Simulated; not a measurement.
Isolated molecules relaxed with PBE0-D4/def2-TZVP; ΔE leaves out vibrations. CBS: MP2 limit from def2 TZ/QZ plus the TZ coupled-cluster correction, frozen cores. This one scheme is used for every species. Functionals use def2-TZVPP. B3LYP here is the variant with VWN-RPA as its local correlation; programs differ in this. Elements past krypton have def2 core potentials. For I outer-core shells are correlated without core-valence functions, which leaves a few kJ/mol of doubt a bond. One conformer a species, not always the lowest. Close contacts that the SMILES don't draw, and that count in the energies: H···Si 1.63 Å in `FC[SiH]1C[SiH2]1`.

Reaction (ligand exchange at the Si–C bond): `FC[SiH]1C[SiH2]1` + HI → `I[SiH]1C[SiH2]1` + fluoromethane

`FC[SiH]1C[SiH2]1`:

Z-matrix (Å, degrees):
```
Si
C 1 1.888
Si 1 2.505 2 115.5
C 1 1.823 2 118.7 3 -57.7
H 1 1.628 2 108.2 3 48.0
H 1 1.481 2 112.8 3 155.7
F 2 1.391 1 109.5 3 153.5
H 2 1.094 1 110.2 3 33.8
H 2 1.094 1 111.8 3 -86.6
H 3 1.532 1 79.1 2 -2.7
H 4 1.088 1 114.8 2 -12.6
H 4 1.087 1 116.5 2 -146.1
```

HI:

Cartesian coordinates in Å:
```
I -0.357 -0.595 -0.408
H 0.357 0.595 0.408
```

`I[SiH]1C[SiH2]1`:

Cartesian coordinates in Å:
```
I -1.562 -0.241 2.750
Si 0.199 -0.424 1.082
C 0.273 0.949 -0.208
Si -0.248 -0.650 -1.105
H 1.480 -0.809 1.717
H 1.256 1.361 -0.429
H -0.480 1.732 -0.153
H -1.644 -0.685 -1.596
H 0.726 -1.233 -2.059
```

`CF`:

Cartesian coordinates in Å:
```
C -0.032 -0.051 0.009
F 0.688 1.105 -0.187
H -0.435 -0.053 1.024
H 0.628 -0.911 -0.130
H -0.849 -0.090 -0.715
```

| level | ΔE (kJ/mol) | difference from CCSD(T)/CBS |
| --- | --- | --- |
| LDA (SPW92) | -117.2 | 27.7 |
| r2SCAN-D4 | -143.1 | 1.8 |
| B3LYP-D4 | -134.9 | 10.0 |
| CAM-B3LYP-D4 | -135.2 | 9.7 |
| PBE-QIDH | -149.9 | -5.0 |
| revPBE | -136.7 | 8.2 |
| B3LYP | -136.5 | 8.4 |
| MP2/def2-TZVPP | -150.7 | -5.8 |
| HF/def2-QZVPP | -162.8 | -17.9 |
| HF/CBS(def2) | -162.8 | -17.9 |
| CCSD(T)/CBS | -144.9 | 0 |

Q: What do rigid-rotor, harmonic-oscillator terms from PBE0-D4/def2-TZVP frequencies (298.15 K, 1 bar) make of the CCSD(T)/CBS value? (An estimate is asked.)

A: the program gave: ΔZPE = +11.4 kJ/mol, ΔH = -134.0 kJ/mol, ΔS = 13 J/(mol·K), ΔG = -137.8 kJ/mol.

Largest T1 diagnostic among the species: 0.014.

From BLYP to BHLYP (50 % exact exchange), in def2-TZVPP and without D4, ΔE moves by −17.2 kJ/mol. In def2-TZVPP, CCSD(T) changes the Hartree–Fock value by +27.9 kJ/mol (the triples alone add +1.8 kJ/mol) and MP2 changes it by +11.6 kJ/mol.

CCSD(T)/CBS has its own doubt, a few kJ/mol and more with outer-core shells, so smaller differences from it don't rank the levels.

Wall-clock times of runs on species here (2 to 12 atoms): PBE0-D4/def2-TZVPP single point (4 runs), 0.35 to 3.8 s each on 2 to 4 threads; B3LYP-D4/def2-TZVPP single point (4 runs), 0.4 to 6.5 s each on 2 to 4 threads; r2SCAN-D4/def2-TZVPP single point (4 runs), 0.8 to 6 s each on 2 to 4 threads; PBE0-D4/def2-TZVP relaxation (4 runs), 2 to 42 s each on 2 to 4 threads; MP2/def2-QZVPP single point (2 runs), 19 to 29 s each on 4 threads; CCSD(T)/def2-TZVPP single point (4 runs), 0.8 s to 3.5 min each on 2 to 4 threads. The processor was Arm Neoverse V2 (where recorded). Some hosts were shared with other jobs. The program was a development build.
